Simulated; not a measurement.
Ideal-gas functions of C2H5AlO (`[CH3][AlH][CH]=O`) at 500 K and 1 bar, from a frequency run at PBE0-D4/def2-TZVP.

Molar mass 72.04 g/mol, point group Cs (symmetry number 1), electronic degeneracy 1, moments of inertia 46.12, 142.108, 185.077 u Å². Harmonic wavenumbers (cm⁻¹, unscaled): 21, 56, 109, 311, 360, 518, 589, 612, 696, 766, 794, 1216, 1386, 1434, 1442, 1732, 1902, 2766, 3036, 3108, 3138.

Use S(trans) = R[1.5 ln M + 2.5 ln T − 1.1517]; rotational temperatures θ = 24.2544 K / I; S(rot) = R[ln(√π/σ · √(T³/θAθBθC)) + 1.5]; for each mode x = 1.438777 ν̃/T, S = R[x/(eˣ − 1) − ln(1 − e⁻ˣ)] and H = RT x/(eˣ − 1); 1 cm⁻¹ = 0.0119627 kJ/mol; R = 8.31446 J/(mol·K).

Task: By hand: the entropy, in J/(mol·K).

Result: Translation 172.9. Rotation: θ = 0.5259, 0.1707, 0.1311 K, giving 113.2. Vibration, mode by mode: 31.65, 23.50, 17.99, 9.51, 8.38, 5.72, 4.86, 4.61, 3.80, 3.25, 3.05, 1.16, 0.78, 0.70, 0.69, 0.34, 0.23, 0.03, 0.01, 0.01, 0.01, in all 120.3. Electronic 0.0. Sum 406.4 J/(mol·K).

Task: By hand: H − E and G − E in kJ/mol, counted from the electronic energy.

Result: Zero-point energy ½ × 25992 × 0.0119627 = 155.5; thermal vibration 26.4; translation, rotation and pV give 4 RT = 16.6. H − E = 198.5 kJ/mol, and G − E = 198.5 − 500 × 406.4/1000 = -4.7 kJ/mol.

Vibration gives 30 % of the entropy, 73.1 J/(mol·K) of it from the modes under 150 cm⁻¹: soft modes count most, and the harmonic formula is weakest for them. The sum counts one conformer and one mirror image; others add a mixing term.

Wall-clock times of runs on this molecule (9 atoms): PBE0-D4/def2-TZVP relaxation, 34 s; PBE0-D4/def2-TZVP vibrational analysis, 2.2 min. They ran on 2 threads of Arm Neoverse V1. The hosts were shared, and the program was a development build.
